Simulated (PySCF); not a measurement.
Isomers of C3H9FN2Si2, mass 148.029 u with the commonest isotopes. Theory: CAM-B3LYP/def2-SVPD in PySCF (dipole) on a GFN2-xTB geometry, gas phase. One conformer each, none proved a minimum here; rigid rotors.

**Question.** Order these by dipole moment, largest first.
A. `[CH2:1]=[C:2]([F:3])[CH2:4][N:5]1[SiH2:6][NH:7][SiH2:8]1` with C1–C2–C4–N5 -100°, C2–C4–N5–Si6 -78°
B. `[H]/[N:1]=[CH:2]\[CH:3]=[CH:4]/[N:5]([SiH3:6])[SiH2:7][F:8]` with N1–C2–C3–C4 -177°, C3–C4–N5–Si6 29°, C4–N5–Si7–F8 7°
C. `[N:1]#[C:2][SiH2:3][CH2:4][CH2:5][NH:6][SiH2:7][F:8]` with C2–Si3–C4–C5 55°, Si3–C4–C5–N6 58°, C4–C5–N6–Si7 -133°, C5–N6–Si7–F8 178°

**Answer.** C (4.22 D), B (3.19 D), A (1.37 D).

**Question.** Order these by out-of-plane moment Σ m c² = (Ia + Ib − Ic)/2, smallest first.
A. `[CH2:1]=[C:2]([F:3])[CH2:4][N:5]1[SiH2:6][NH:7][SiH2:8]1` with C1–C2–C4–N5 -100°, C2–C4–N5–Si6 -78°
B. `[N:1]#[C:2][SiH2:3][CH2:4][CH2:5][NH:6][SiH2:7][F:8]` with C2–Si3–C4–C5 55°, Si3–C4–C5–N6 58°, C4–C5–N6–Si7 -133°, C5–N6–Si7–F8 178°
C. `[H]/[N:1]=[CH:2]\[CH:3]=[CH:4]/[N:5]([SiH3:6])[SiH2:7][F:8]` with N1–C2–C3–C4 -177°, C3–C4–N5–Si6 29°, C4–N5–Si7–F8 7°

**Answer.** C (18.58 u·Å²), A (46.12 u·Å²), B (83.01 u·Å²).

**Question.** Order these by rotational constant B, largest first.
A. `[H]/[N:1]=[CH:2]\[CH:3]=[CH:4]/[N:5]([SiH3:6])[SiH2:7][F:8]` with N1–C2–C3–C4 -177°, C3–C4–N5–Si6 29°, C4–N5–Si7–F8 7°
B. `[CH2:1]=[C:2]([F:3])[CH2:4][N:5]1[SiH2:6][NH:7][SiH2:8]1` with C1–C2–C4–N5 -100°, C2–C4–N5–Si6 -78°
C. `[N:1]#[C:2][SiH2:3][CH2:4][CH2:5][NH:6][SiH2:7][F:8]` with C2–Si3–C4–C5 55°, Si3–C4–C5–N6 58°, C4–C5–N6–Si7 -133°, C5–N6–Si7–F8 178°

**Answer.** B (1027 MHz), A (803.0 MHz), C (765.1 MHz).

| SMILES | point group | Ia (u·Å²) | Ib (u·Å²) | Ic (u·Å²) | κ | μa (D) | μb (D) | μc (D) |
| --- | --- | --- | --- | --- | --- | --- | --- | --- |
| N#C[SiH2]CCN[SiH2]F | C1 | 260.22 | 660.56 | 754.76 | -0.85 | 0.17 | 4.21 | 0.03 |
| C=C(F)CN1[SiH2]N[SiH2]1 | C1 | 206.61 | 492.15 | 606.53 | -0.76 | 0.75 | 1.12 | 0.24 |
| [H]/N=C\C=C/N([SiH3])[SiH2]F | C1 | 214.90 | 629.34 | 807.09 | -0.80 | 2.73 | 1.19 | 1.14 |

Run times: 3 timed runs behind this (TDDFT CAM-B3LYP/def2-SVPD; inputs of 17 atoms) needed 71 s to 3.6 min of wall time each, on one thread of AMD EPYC or Arm Neoverse V2 (where recorded). Some hosts were shared with other jobs.
